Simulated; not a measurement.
Reactions of CH₃FIIn, SMILES `[F][InH][CH2]I`.

Computed with an electronic-structure code on PBE0-D4/def2-TZVP structures; ΔE is electronic, products minus reactants. CCSD(T)/CBS adds triple-zeta CCSD(T) − MP2 to the extrapolated MP2 energy (def2 sets, frozen cores). This one scheme is used for every species, atoms too. No spin–orbit coupling; open shells (•) take unrestricted orbitals. Spin–orbit coupling would lower the free atoms: a little for C, F; strongly for I, In. def2 core potentials past Kr. Bonds to I, In are less sure, by a few kJ/mol each and by 10 to 20 or more in all where they break to atoms, as the def2 sets lack core-valence functions. Each species was taken in one conformer, which may not be the lowest.

Q: Order these by ΔE at CCSD(T)/CBS, lowest first. (Estimate.)
A. `[F][InH][CH2]I` + CH₄ → `C[CH2][InH][F]` + HI
B. `[F][InH][CH2]I` → C• + F• + 3 H• + I• + In•
C. `[F][InH][CH2]I` + H₂S → `[F][InH][SH]` + `CI`
D. `[F][InH][CH2]I` + `CC(C)N` → `CC(C)[NH][InH][F]` + `CI`
E. `[F][InH][CH2]I` + HI → `[F][InH][I]` + `CI`
F. `[F][InH][CH2]I` + `[CH3][AlH2]` → `[AlH2][CH2]CI` + `[F][InH2]`
G. `[F][InH][CH2]I` → `[CH2]` (triplet) + `[F][InH][I]`
H. `[F][InH][CH2]I` + H–F → `[F][InH][F]` + `CI`

A: E (-154.8 kJ/mol), C (-100.8 kJ/mol), H (-63.2 kJ/mol), D (-30.5 kJ/mol), A (+20.3 kJ/mol), F (+39.5 kJ/mol), G (+279.8 kJ/mol), B (+2022.0 kJ/mol).

Largest T1 diagnostic: 0.017, for `[F][InH][F]`.

Wall-clock times of runs on species here (2 to 15 atoms): PBE0-D4/def2-TZVP relaxation (16 runs), 0.6 s to 2 min each on 2 to 4 threads, plus one NVIDIA H100 GPU for one of the runs; PBE0-D4/def2-TZVP vibrational analysis (14 runs), 1.2 s to 3.4 min each on 2 to 4 threads. They ran on various AMD EPYC and Arm Neoverse processors (where recorded). Some hosts and some GPUs were shared, and the program was a development build.
